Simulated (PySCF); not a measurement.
CH6Cl2InN, neutral, multiplicity 1. Atoms are numbered in the order given.

```xyz
11

In     0.0774    -0.3097     0.0000
Cl     0.4918     0.9906     1.9781
Cl     0.4918     0.9906    -1.9781
C      0.2139    -2.4654     0.0000
H      1.2742    -2.7535     0.0000
H     -0.2724    -2.8649    -0.9009
H     -0.2724    -2.8649     0.9009
N     -2.1602     0.4246     0.0000
H     -2.9337    -0.2421     0.0000
H     -2.2366     1.0204    -0.8288
H     -2.2366     1.0204     0.8288
```
Charge 0, spin multiplicity 1.

Coordinates come from a B3LYP-D3(BJ)/def2-SVP optimisation. The structure was generated by enumeration; whether it is a known compound was not checked. The def2 effective core potentials stand for the cores of In; spin–orbit coupling is left out.

The numbers are results of CAM-B3LYP/def2-TZVP in PySCF, not measurements.

ESP charges are fitted to the potential on shells at 1.4 to 2.0 van der Waals radii. Atomic charges (e):

```csv
atom,ESP fit,Löwdin
In1,0.77,-0.19
Cl2,-0.41,-0.02
Cl3,-0.41,-0.02
C4,-0.69,-0.52
H5,0.18,0.13
H6,0.16,0.13
H7,0.16,0.13
N8,-0.70,-0.17
H9,0.33,0.17
H10,0.30,0.18
H11,0.30,0.18
```
